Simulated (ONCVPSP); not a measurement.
Cutoff test, Pa (Z = 91), ONCV

| Quantity | Value |
| --- | --- |
| Element | protactinium (Pa) |
| Generator | ONCVPSP 4.0.1 |
| Type | optimised norm-conserving Vanderbilt (ONCV) |
| Functional | PBE |
| Relativity | scalar-relativistic |
| Frozen core | [Xe] 4f14 5d10 |
| Valence charge | 13 |
| Reference configuration | 5f2 6s2 6p6 6d1.5 7s1.5 |
| Partial waves | 6s+7s: rc 2.75 bohr, ncon 4, nbas 7, qcut 5.3 1/bohr, 2 projectors; 6p: rc 2.95 bohr, ncon 4, nbas 8, qcut 3.6 1/bohr, 1 projector; 6d: rc 2.95 bohr, ncon 3, nbas 6, qcut 3.3 1/bohr, 2 projectors, debl 1.8 Ha; 5f: rc 1.85 bohr, ncon 5, nbas 10, qcut 10.6 1/bohr, 2 projectors, debl 4 Ha |
| Local potential | polynomial inside 1.80 bohr (lpopt 5, dvloc0 0 Ha) |
| Core correction | Teter function, fcfact 4.25, rcfact 1.3 |

For each optimised wave give the share of its norm inside rc, the residual kinetic energy above qcut (Ha) and the cutoffs (Ha) for errors of 10, 1, 0.1 and 0.01 mHa per electron.

| wave | norm inside rc | residual KE | 10 mHa | 1 mHa | 0.1 mHa | 0.01 mHa |
| --- | --- | --- | --- | --- | --- | --- |
| 6s | 0.984 | 8.9e-08 | 5.2 | 7.9 | 9.8 | 11.2 |
| 7s | 0.132 | 2.1e-07 | 3.9 | 7.8 | 10.1 | 11.7 |
| 6p | 0.942 | 3.6e-06 | 3.4 | 4.6 | 5.3 | 6.2 |
| 6d | 0.455 | 6.1e-05 | 3.1 | 4.2 | 5.4 | 9.5 |
| d projector 2 | 0.224 | 4.1e-04 | 4.4 | 5.3 | 7.8 | 15.7 |
| 5f | 0.706 | 6.5e-07 | 32.1 | 39.0 | 44.5 | 49.0 |
| f projector 2 | 0.239 | 4.1e-06 | 37.2 | 44.5 | 50.1 | 54.4 |

The occupied waves need 39 Ha and 45 Ha for 1 and 0.1 mHa. Note: no bound ghost flagged; GHOST(+) flagged for s at 43.2 eV.

Timing: the ONCVPSP run behind this took 6.2 s on one thread (processor not recorded).
